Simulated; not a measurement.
Program: an electronic-structure code.

input.yaml

```yaml
crystal:
  periodic: [false, false, false]
  atoms:
    - { symbol: "N", position_ang: [-0.101364, -2.065902, 0.03775] }
    - { symbol: B, position_ang: [-0.139119, -0.683816, 0.148417] }
    - { symbol: "N", position_ang: [-0.217504, 0.417382, 0.976915] }
    - { symbol: C, position_ang: [-0.136794, 0.772958, -0.389264] }
    - { symbol: F, position_ang: [-1.272325, 1.362336, -0.89483] }
    - { symbol: S, position_ang: [1.325646, 1.587577, -1.050139] }
    - { symbol: H, position_ang: [-0.052052, -2.533616, -0.855758] }
    - { symbol: H, position_ang: [-0.147579, -2.685589, 0.834852] }
    - { symbol: H, position_ang: [-0.169341, 0.941293, 1.841128] }
    - { symbol: H, position_ang: [0.993733, 2.836377, -0.64627] }
basis:
  gaussian: { orbitals: def2-SVP }
hamiltonian:
  xc: pbe0
neb:
  order_check: false
  images: 7
  f_tol: 0.05
  max_iterations: 8
  optimiser: fire
  climbing: immediate
  final_atoms:
    - { symbol: "N", position_ang: [-0.101364, -2.065902, 0.03775] }
    - { symbol: B, position_ang: [-0.139119, -0.683816, 0.148417] }
    - { symbol: "N", position_ang: [-0.217504, 0.417382, 0.976915] }
    - { symbol: C, position_ang: [-0.136794, 0.772958, -0.389264] }
    - { symbol: F, position_ang: [-1.272325, 1.362336, -0.89483] }
    - { symbol: S, position_ang: [1.325646, 1.587577, -1.050139] }
    - { symbol: H, position_ang: [-0.052052, -2.533616, -0.855758] }
    - { symbol: H, position_ang: [-0.147579, -2.685589, 0.834852] }
    - { symbol: H, position_ang: [-0.169341, 0.941293, 1.841128] }
    - { symbol: H, position_ang: [0.993733, 2.836377, -0.64627] }
  initial_path: idpp
```

Run as:

```bash
$ dft run input.yaml --threads 2 --pin off --max-ram 3072MiB --backend cpu --events-out ev --progress --plain --runs-dir out
```

**Question.** What happens when this is run?

**Answer.** The input was rejected before any iteration.

```
Error: invalid value for `neb.final_atoms`: is identical to crystal.atoms — the two endpoints must differ for a path to exist
```

The PBE0/def2-SVP path search behind this (10 atoms in its input) lasted 0.02 s of wall time on 2 threads of Intel Xeon 6975P-C (Granite Rapids). The host was shared with other jobs. The program was a development build.
